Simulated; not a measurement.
Species: Np IV. Configuration: [Rn] 5f4. All-electron calculation, Dirac Kohn-Sham, PBE, spin-unpolarised, spherical densities, finite nucleus; open shells fill j = l - 1/2 first; Fermi nuclear charge, rms radius 5.7436 fm. Program: a radial shooting solver on a logarithmic mesh with Libxc functionals.

Spin-orbit splittings of the eigenvalues, e(l+1/2) - e(l-1/2), with zeta = 2 splitting/(2l+1) and mean radii in bohr:

\begin{tabular}{lrrrrr}
shell & occ. & splitting (eV) & zeta (eV) & <r> j=l-1/2 & <r> j=l+1/2 \\ \hline
2p & 6 & 4039 & 2692 & 0.04494 & 0.05531 \\
3p & 6 & 933.1 & 622.1 & 0.1359 & 0.1546 \\
3d & 10 & 188.3 & 75.31 & 0.1332 & 0.1387 \\
4p & 6 & 244.6 & 163.1 & 0.3126 & 0.3493 \\
4d & 10 & 44.86 & 17.94 & 0.3456 & 0.3566 \\
4f & 14 & 11.80 & 3.371 & 0.3448 & 0.3502 \\
5p & 6 & 58.61 & 39.07 & 0.6792 & 0.7583 \\
5d & 10 & 8.719 & 3.487 & 0.8470 & 0.8750 \\
5f & 4 & 0.9956 & 0.2845 & 1.340 & 1.374 \\
6p & 6 & 9.837 & 6.558 & 1.594 & 1.812 \\
\end{tabular}

Time and hardware: the run behind this took 0.19 s of wall time on one thread (processor not recorded).
